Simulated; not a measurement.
Born–Oppenheimer molecular dynamics of ClF₂HSi (5 atoms, charge 0, multiplicity 1). It starts from a relaxed structure.

Level of theory: RKS PBE0-D4/cc-pVDZ.

```yaml
ensemble: NVE (velocity Verlet)
time_step: 1 fs
steps_asked: 250
starting_velocities_drawn_for: 2000 K
seed: 834500
```

Frames 1 fs apart, positions in Å, forces in eV/Å.

Velocities at 190.0 fs (Å/ps):

```
Si 1.47 0.48 3.74
Cl 0.87 2.36 -10.18
F 5.38 -8.08 6.68
F -10.14 3.98 8.39
H 18.20 -19.24 -30.32
```

```xyz
5
Properties=species:S:1:pos:R:3:forces:R:3 time_fs=190.0 energy_less_start_eV=0.145 T=1633
Si 0.013 -0.013 0.066 -1.32 -2.21 -0.78
Cl 0.007 0.022 2.076 0.23 0.08 0.65
F 1.477 0.031 -0.591 0.79 -0.09 -0.02
F -0.735 1.278 -0.494 -0.60 1.18 -0.32
H -0.794 -1.257 -0.444 0.90 1.04 0.47
5
Properties=species:S:1:pos:R:3:forces:R:3 time_fs=191.0 energy_less_start_eV=0.157 T=1603
Si 0.014 -0.013 0.069 -1.37 -2.16 -1.31
Cl 0.008 0.024 2.066 0.22 0.06 0.95
F 1.482 0.023 -0.585 0.71 -0.02 0.01
F -0.745 1.283 -0.485 -0.44 0.93 -0.24
H -0.772 -1.272 -0.472 0.89 1.18 0.59
5
Properties=species:S:1:pos:R:3:forces:R:3 time_fs=192.0 energy_less_start_eV=0.154 T=1612
Si 0.015 -0.013 0.072 -1.31 -1.94 -1.78
Cl 0.009 0.026 2.056 0.20 0.05 1.26
F 1.488 0.015 -0.578 0.61 0.05 0.05
F -0.756 1.287 -0.477 -0.28 0.68 -0.16
H -0.741 -1.274 -0.494 0.78 1.16 0.64
5
Properties=species:S:1:pos:R:3:forces:R:3 time_fs=193.0 energy_less_start_eV=0.138 T=1649
Si 0.015 -0.014 0.075 -1.15 -1.56 -2.18
Cl 0.010 0.029 2.046 0.18 0.04 1.57
F 1.494 0.006 -0.571 0.50 0.13 0.09
F -0.766 1.292 -0.469 -0.11 0.41 -0.09
H -0.702 -1.266 -0.511 0.58 0.98 0.61
5
Properties=species:S:1:pos:R:3:forces:R:3 time_fs=194.0 energy_less_start_eV=0.124 T=1682
Si 0.015 -0.016 0.077 -0.90 -1.02 -2.47
Cl 0.011 0.031 2.038 0.16 0.03 1.86
F 1.501 -0.002 -0.564 0.40 0.20 0.13
F -0.777 1.298 -0.461 0.06 0.15 -0.02
H -0.658 -1.249 -0.521 0.28 0.64 0.49
5
Properties=species:S:1:pos:R:3:forces:R:3 time_fs=195.0 energy_less_start_eV=0.130 T=1665
Si 0.014 -0.018 0.078 -0.55 -0.32 -2.62
Cl 0.012 0.034 2.029 0.14 0.02 2.13
F 1.508 -0.009 -0.558 0.29 0.27 0.17
F -0.788 1.303 -0.453 0.21 -0.09 0.04
H -0.612 -1.225 -0.527 -0.09 0.13 0.28
5
Properties=species:S:1:pos:R:3:forces:R:3 time_fs=196.0 energy_less_start_eV=0.170 T=1564
Si 0.014 -0.021 0.078 -0.17 0.48 -2.65
Cl 0.013 0.036 2.021 0.13 0.00 2.37
F 1.514 -0.017 -0.551 0.19 0.35 0.20
F -0.798 1.308 -0.445 0.36 -0.32 0.09
H -0.566 -1.200 -0.530 -0.51 -0.51 -0.02
5
Properties=species:S:1:pos:R:3:forces:R:3 time_fs=197.0 energy_less_start_eV=0.237 T=1394
Si 0.013 -0.023 0.077 0.19 1.25 -2.60
Cl 0.015 0.038 2.014 0.11 -0.01 2.57
F 1.522 -0.025 -0.544 0.10 0.42 0.23
F -0.809 1.314 -0.437 0.49 -0.54 0.12
H -0.525 -1.180 -0.533 -0.88 -1.13 -0.33
5
Properties=species:S:1:pos:R:3:forces:R:3 time_fs=198.0 energy_less_start_eV=0.304 T=1228
Si 0.013 -0.025 0.075 0.42 1.79 -2.57
Cl 0.016 0.041 2.007 0.09 -0.02 2.73
F 1.528 -0.032 -0.537 0.01 0.48 0.25
F -0.819 1.319 -0.429 0.60 -0.72 0.13
H -0.493 -1.171 -0.540 -1.12 -1.52 -0.54
5
Properties=species:S:1:pos:R:3:forces:R:3 time_fs=199.0 energy_less_start_eV=0.337 T=1144
Si 0.012 -0.026 0.073 0.46 1.90 -2.67
Cl 0.017 0.043 2.001 0.08 -0.03 2.84
F 1.536 -0.039 -0.529 -0.08 0.54 0.26
F -0.829 1.323 -0.420 0.70 -0.88 0.13
H -0.471 -1.176 -0.551 -1.16 -1.52 -0.55
5
Properties=species:S:1:pos:R:3:forces:R:3 time_fs=200.0 energy_less_start_eV=0.333 T=1150
Si 0.012 -0.026 0.069 0.33 1.60 -2.90
Cl 0.018 0.046 1.996 0.06 -0.04 2.90
F 1.542 -0.046 -0.522 -0.16 0.58 0.26
F -0.838 1.327 -0.412 0.79 -1.01 0.11
H -0.460 -1.196 -0.568 -1.02 -1.12 -0.36
5
Properties=species:S:1:pos:R:3:forces:R:3 time_fs=201.0 energy_less_start_eV=0.318 T=1184
Si 0.012 -0.026 0.065 0.11 1.04 -3.17
Cl 0.019 0.048 1.992 0.05 -0.06 2.90
F 1.549 -0.053 -0.514 -0.26 0.61 0.25
F -0.847 1.331 -0.404 0.87 -1.11 0.08
H -0.460 -1.227 -0.589 -0.78 -0.48 -0.05
```

Of the whole run (250 fs, mean temperature of the second half 970 K): The conserved energy stayed within 0.98 meV per atom of its start (net change 0.67 meV per atom), so the integration is sound. Over the second half the temperature averaged 0.48 of the 2000 K drawn at the start: a run that starts near a minimum puts about half its kinetic energy into the potential. A run of 0.25 ps of so small a system gives no equilibrium averages.

Run time: 10 min on 1 thread of Arm Neoverse V1, on a shared host, peak memory 0.13 GiB.
